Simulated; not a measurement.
Species: Am II. Configuration: [Rn] 5f7 7s1.

All-electron calculation, Dirac Kohn-Sham, BP86, spin-unpolarised, spherical densities, finite nucleus; open shells fill j = l - 1/2 first; Fermi nuclear charge, rms radius 5.9048 fm. Program: a radial shooting solver on a logarithmic mesh with Libxc functionals.

Energy parts (hartree):
total: -30498.8959
kinetic: 37963.4789
electron-nucleus: -79261.9965
Hartree: 11310.6596
exchange-correlation: -511.0379

Orbitals (lengths in bohr, moments of r in powers of bohr; r(max) is where P^2 peaks; r(90%) holds 90 % of the orbital's charge):
orbital  occ.  eigenvalue (hartree)   <1/r>  r(90%)    r(max)
1s1/2       2             -4597.165   129.8  0.0242  0.007664
2s1/2       2             -869.3461   33.07  0.0853   0.04622
2p1/2       2             -840.3373   33.08  0.0737   0.03265
2p3/2       4             -675.1291   23.66  0.0878   0.04198
3s1/2       2             -221.8371   11.99   0.207    0.1307
3p1/2       2             -208.3647   11.91   0.199    0.1206
3p3/2       4             -169.9813   9.417   0.226    0.1391
3d3/2       4             -148.4632   9.321   0.201    0.1067
3d5/2       6             -140.8171   8.834   0.209    0.1115
4s1/2       2             -57.68967   5.146   0.435    0.2903
4p1/2       2             -51.50714   5.040   0.437    0.2858
4p3/2       4             -41.33913   4.184   0.489    0.3212
4d3/2       4             -31.45748   4.007   0.495    0.3084
4d5/2       6             -29.60702   3.836   0.510    0.3184
4f5/2       6             -16.60372   3.581   0.512    0.2688
4f7/2       8             -16.10823   3.517   0.519    0.2731
5s1/2       2             -13.09949   2.306   0.885    0.5980
5p1/2       2             -10.63179   2.196   0.924    0.6130
5p3/2       4              -8.13307   1.873    1.04    0.6854
5d3/2       4              -4.50347   1.651    1.18    0.7346
5d5/2       6              -4.13183   1.585    1.22    0.7581
6s1/2       2              -2.08064  0.9609    1.98     1.269
6p1/2       2              -1.36746  0.8474    2.25     1.383
6p3/2       4              -0.98022  0.7073    2.65     1.592
7s1/2       1              -0.33791  0.3373    5.35     3.262
5f5/2       6              -0.33668   1.023    2.20    0.9508
5f7/2       1              -0.29459  0.9869    2.31    0.9712
6d3/2       0              -0.26505  0.4315    4.62     2.276
6d5/2       0              -0.24486  0.4058    4.89     2.411
7p1/2       0              -0.21771  0.2720    6.61     3.993
7p3/2       0              -0.18136  0.2383    7.52     4.587

The highest occupied level is 5f7/2 at -8.016 eV. The density falls to 0.001 e/bohr^3 at r = 4.54 bohr. Summed over all electrons, <r^2> = 72.74 bohr^2, which gives a Langevin (diamagnetic) susceptibility term of -57.6 x 10^-6 cm^3/mol.

Time and hardware: the run behind this took 0.35 s of wall time on one thread (processor not recorded).
